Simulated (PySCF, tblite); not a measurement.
Species: C6H9FNP.
SMILES with atom numbers: `[CH3:1][N:2]([CH3:3])[p:4]1[cH:5][cH:6][cH:7][c:8]1[F:9]` (hydrogens: H10, H11, H12 on C1; H13, H14, H15 on C3; H16 on C5; H17 on C6; H18 on C7)

The geometry is computed with GFN2-xTB (gas phase).

(1) What internal coordinates does the optimisation give?

## Answers

(1) 
```
                   bond  length (pm)     order
           C1–N2, N2–C3        145.0    single
                  N2–P4        169.8    single
                  P4–C5        182.2  aromatic
                  C5–C6        134.3  aromatic
                  C6–C7        144.5  aromatic
                  C7–C8        134.3  aromatic
                  C8–F9        134.1    single
                  P4–C8        182.8  aromatic
C1–H10 and 5 like bonds        109.3    single
                 C5–H16        107.8    single
                 C6–H17        107.9    single
                 C7–H18        107.7    single
```

Bonds in one row agree within 1 pm and their mean is given. Orders are formal, as drawn. A selection of angles:
```
     angle  degrees
 N2–C1–H10    109.0
 N2–C1–H11    112.8
H10–C1–H11    108.3
H10–C1–H12    108.8
  C1–N2–C3    113.2
  C1–N2–P4    117.1
  C3–N2–P4    119.4
  N2–P4–C5    108.7
  N2–P4–C8    101.8
  C5–P4–C8     87.0
  P4–C5–C6    111.6
 P4–C5–H16    123.0
 C6–C5–H16    124.7
  C5–C6–C7    114.7
 C5–C6–H17    124.5
 C7–C6–H17    120.8
  C6–C7–C8    112.1
 C6–C7–H18    122.7
 C8–C7–H18    125.1
  C7–C8–F9    124.1
  P4–C8–C7    112.7
  P4–C8–F9    122.2
```

Dihedral angles: C1–N2–P4–C5 108° (anticlinal). The mirror-image conformer, all signs reversed, is as good.

The 5-membered ring P4–C5–C6–C7–C8 has internal angles of 87.0° to 114.7° (sum 538°, against 540° for a flat polygon); it is slightly puckered (a soft mode that the optimisation may not have finished), 0.06 Å rms from its mean plane, widest ring torsion 12°. P4 (ring phosphorus) is pyramidal (angles 108.7°, 101.8° and 87.0°, sum 297.4°, 0.84 Å off the plane of its three neighbours). N2 (nitrogen bonded to 2 C and P) has angles 119.4°, 117.1° and 113.2°, sum 349.6°, 0.29 Å off the plane of its three neighbours. Of the pairs four or more bonds apart, C8···H15 is among the closest relative to their van der Waals radii: 2.61 Å, 90 % of the sum of Bondi's values. The C–C distances run from 1.343 Å (C7–C8, drawn aromatic) to 1.445 Å (C6–C7, drawn aromatic), a spread of 0.102 Å.

Point group: C1 (no symmetry element, even within 0.4 Å). Its GFN2-xTB frequencies are all real (lowest 62 cm⁻¹). One conformer, not necessarily the lowest. 3 starts were optimised and ended at 0.00, 1.92 and 1.93 kcal/mol (GFN2-xTB); the lowest of these is shown.

One of the runs behind this, the PBE0/pcSseg-1 NMR shielding run (18 atoms in its input), took 35 s on one thread (processor not recorded).
